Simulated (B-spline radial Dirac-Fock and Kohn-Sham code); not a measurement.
Dipole and non-dipole photoemission parameters of Hs⁶⁺ 6s

System: Hs⁶⁺, [Rn] 5f14 6d2 (predicted ground configuration); threshold 186.5 eV (orbital energy of the model). Level of theory: Dirac-Hartree-Slater photoionisation with a Latter tail; cross sections with all multipoles, angular parameters from the dipole term and its interference with E2; a radial atomic solver.

For linearly polarised light dσ/dΩ = σ/(4π) [1 + β P₂(cos θ) + (δ + γ cos²θ) sin θ cos φ], with θ from the polarisation vector and φ the angle between the beam and the projection of the electron momentum on the plane normal to the polarisation.

```
hν (eV)  σ (kb)       β       γ
    213    69.0  -0.704  -0.013
    246    51.5  -0.704  -0.055
    250    49.9  -0.701  -0.056
    289    38.3  -0.626  -0.063
    304    35.0  -0.587  -0.055
    330    30.5  -0.518  -0.040
    332    30.2  -0.513  -0.039
    333    30.1  -0.510  -0.038
    524    14.7  -0.102   0.133
    931    6.49   0.485   0.474
   1000    5.85   0.544   0.516
   1810    2.43   0.947   0.796
   1980    2.12   0.994   0.823
   2000    2.09   0.999   0.826
   2470    1.51   1.102   0.869
   2530       ?       ?       ?
   4020   0.702   1.297   0.860
   4100   0.680   1.303   0.856
 5414.7   0.429   1.386   0.759
  12000   0.110   1.558   0.216
  12300   0.105   1.563   0.196
  13000  0.0950   1.572   0.152
  15000  0.0732   1.593   0.043
```

Problem. Give the values at 2530 eV.

Solution. σ = 1.45 kb, β = 1.112, γ = 0.872.

Values without a named source are computed, but for edge energies of neutral atoms, which are taken from tables.
